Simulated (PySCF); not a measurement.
# Correlation energy of Al²⁺ (aluminium, charge +2)

[Ne] 3p1, 2P determinant (an excited configuration). All numbers are calculated (PySCF 2.14, no relativity, point nucleus, in def2-QZVPPD). Frozen: 1s2; 9 electrons correlated.

```
  level  correlation energy (mhartree)
   CCSD                        -160.41
    (T)                          -1.11
CCSD(T)                        -161.52
```

Diagnostics: T1 = 0.0036, D1 = 0.0095, largest double amplitude 0.010.

Is a single reference adequate?

Yes: T1 lies below 0.03 and no double amplitude reaches 0.07.

This basis was not built for core-valence correlation, so the inner-shell part is incomplete.

The PySCF run behind this took 15 s (wall time) on one thread of Arm Neoverse V2. The host was shared with other jobs. Work shared with other runs, such as the integrals, isn't counted.
